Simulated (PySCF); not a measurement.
Geometry (Å), X unknown:
```json
{"atom": "X1", "x": "0.00", "y": "-0.01", "z": "0.00"}
{"atom": "N2", "x": "0.11", "y": "0.25", "z": "2.02"}
{"atom": "H3", "x": "0.64", "y": "-0.49", "z": "2.48"}
{"atom": "H4", "x": "-0.80", "y": "0.28", "z": "2.46"}
{"atom": "N5", "x": "1.96", "y": "-0.24", "z": "-0.51"}
{"atom": "H6", "x": "2.55", "y": "0.49", "z": "-0.11"}
{"atom": "H7", "x": "2.11", "y": "-0.23", "z": "-1.52"}
{"atom": "N8", "x": "-0.90", "y": "1.55", "z": "-0.96"}
{"atom": "H9", "x": "-0.49", "y": "2.45", "z": "-0.72"}
{"atom": "H10", "x": "-1.89", "y": "1.60", "z": "-0.76"}
{"atom": "N11", "x": "-1.17", "y": "-1.58", "z": "-0.55"}
{"atom": "H12", "x": "-1.31", "y": "-1.63", "z": "-1.56"}
{"atom": "H13", "x": "-0.79", "y": "-2.48", "z": "-0.26"}
```

Total charge 0, multiplicity 1, PBE0-D3(BJ)/def2-SVP geometry.

GIAO shieldings of the other atoms, PBE0, x2c-TZVPall-2c with free s on X and pcSseg-1 elsewhere, two-component X2C with screened spin–orbit coupling, gas phase (PySCF).

```
                     atoms  spin-free (ppm)  with spin–orbit (ppm)
              N2/N5/N8/N11            257.1                  257.4
H3/H4/H6/H7/H9/H10/H12/H13            31.48                  31.44
```

The difference holds spin–orbit coupling.

What is X, and roughly what is its own shielding with spin–orbit coupling?

Answers

X is tin (Sn); σ = 3362 ppm at X1. The compound is SMILES [NH2][Sn]([NH2])([NH2])[NH2], H8N4Sn.

Time and hardware: of two timed runs behind this (inputs of 13 atoms), the shorter took 33 s of wall time and the longer 86 s, on one thread of AMD EPYC 7B13. The hosts were shared with other jobs, which can slow a run.
